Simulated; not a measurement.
Task: The mean radii <r> (bohr) of the occupied orbitals of an atom or ion are listed with their occupations. Calculated with a radial shooting solver on a logarithmic mesh with Libxc functionals: scalar-relativistic Kohn-Sham, r2SCAN, spin-polarised, spherical densities, finite nucleus; meta-GGA in the generalised Kohn-Sham scheme; Fermi nuclear charge, rms radius of each element as measured or else 0.836 A^(1/3) + 0.57 fm.

| orbital | occ. | <r> |
|---|---|---|
| 1s down | 1 | 0.01280 |
| 1s up | 1 | 0.01280 |
| 2s up | 1 | 0.05368 |
| 2s down | 1 | 0.05368 |
| 2p up | 3 | 0.05063 |
| 2p down | 3 | 0.05063 |
| 3s up | 1 | 0.1382 |
| 3s down | 1 | 0.1381 |
| 3p up | 3 | 0.1433 |
| 3p down | 3 | 0.1432 |
| 3d up | 5 | 0.1306 |
| 3d down | 5 | 0.1305 |
| 4s up | 1 | 0.2919 |
| 4s down | 1 | 0.2923 |
| 4p up | 3 | 0.3125 |
| 4p down | 3 | 0.3130 |
| 4d up | 5 | 0.3179 |
| 4d down | 5 | 0.3186 |
| 4f up | 7 | 0.3003 |
| 4f down | 3 | 0.3011 |

Name the element and its charge. Open shells, if any, are filled with parallel spins first.

Result: Z = 96, curium, charge +40: Cm40+ in [Kr] 4d10 4f10. The 1s radius gives Z: for a bare nucleus <r> = (2 gamma + 1)/(2Z) with gamma = sqrt(1 - (Z/c)^2), 0.01264 bohr for Z = 96, and screening makes it slightly larger (0.01280 here). The occupations add up to 56, and the charge is Z minus that.

The run behind this took 4.1 s on one thread (processor not recorded).
